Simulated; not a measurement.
## Which method gave which barrier?

Saddle point of CH₈BNO, closed shell (BNH₄ ([BH2][NH2]) + CH₄O ([CH3][OH]) → CH₅BO ([BH2][O][CH3]) + NH₃ (still joined by a long B–N bond); bonds formed: B1–O6, N2–H5; bonds broken: H5–O6; bonds weakened to dative contacts: B1–N2), PBE0-D4/def2-TZVP structure:

```csv
atom,x (Å),y (Å),z (Å)
B1,-0.9467,-0.3682,0.2651
N2,0.0447,-1.2720,1.0704
H3,-1.1418,-0.7628,-0.8591
H4,-1.9076,-0.0057,0.8906
H5,0.6536,-0.1061,0.7638
O6,0.1396,0.8059,0.2346
C7,0.6480,1.2307,-1.0127
H8,-0.1766,-1.4512,2.0390
H9,0.3569,-2.1234,0.6280
H10,1.5004,1.8914,-0.8424
H11,0.9578,0.3802,-1.6298
H12,-0.1284,1.7811,-1.5473
```

Basis: def2-TZVPP, with def2-QZVPP for the basis limit; cores frozen in the correlated methods. B3LYP uses VWN-RPA correlation. Extrapolation: Hartree–Fock as exp(−7.88 √X), correlation as X^−2.97. Four methods, as single points on the PBE0-D4 structures, gave these electronic barriers from the start structure: 44.7, 54.0, 69.7, 123.3 kJ/mol.

Task: The methods were, in alphabetical order, B3LYP-D4, HF, MP2, PBE-D4. Which gave which? (Judge from chemistry; the calculation decides.)

Result: By the calculation: PBE-D4 44.7; MP2 54.0; B3LYP-D4 69.7; HF 123.3 kJ/mol. For comparison, CCSD(T) at an estimated basis limit (MP2 extrapolated from triple and quadruple zeta, plus CCSD(T) − MP2 in triple zeta) gives 65.0 kJ/mol.

No T1 diagnostic of these runs exceeds 0.012.

The step is the kind of ligand exchange by which a precursor binds to a hydroxyl group, or is hydrolysed, in atomic layer deposition of oxides.

Labels in which every atom is bracketed show which atoms are joined, not bond orders.

For scale, one of the runs: CCSD(T)/def2-TZVPP, 236 basis functions, launched by `dft run in.yaml --threads 4 --pin off --events-out ev --progress --plain --max-ram 9574MiB`. Hardware: 4 CPU threads of an Intel Xeon, shared host. Wall time 2.1 min; peak host memory 4.6 GiB.
